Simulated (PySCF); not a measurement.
Excitations are Tamm–Dancoff values on a coarser integration grid. The basis has no diffuse functions, so Rydberg states are missing or too high.

Cartesian coordinates (Å):
```xyz
11

O     -1.4893     0.4924     1.9076
Si    -2.0896     0.6250     0.5206
O     -1.3206     0.3559    -0.8642
Si     0.2486    -0.1172    -1.2658
Si     1.5735    -0.4336     0.6475
H     -3.4675     1.0195     0.2044
H      0.7876     0.9469    -2.1438
H      0.1141    -1.3604    -2.0596
H      1.0247    -1.5163     1.4906
H      1.7018     0.8266     1.4088
H      2.9165    -0.8388     0.1538
```
Charge 0, multiplicity 1.

### Question
Estimate the S1 excitation (TDA), brightest of the four lowest singlets (TDA), HOMO–LUMO gap, dipole moment and S1–T1 gap (TDA) that ωB97X-D3(BJ)/def2-TZVP // B3LYP-D3(BJ)/def2-TZVP run with PySCF returns for this input.

### Answer

S1 excitation (TDA): 5.71 eV
brightest of the four lowest singlets (TDA): 6.66 eV
HOMO–LUMO gap: 11.62 eV
dipole moment: 2.99 D
S1–T1 gap (TDA): 0.29 eV
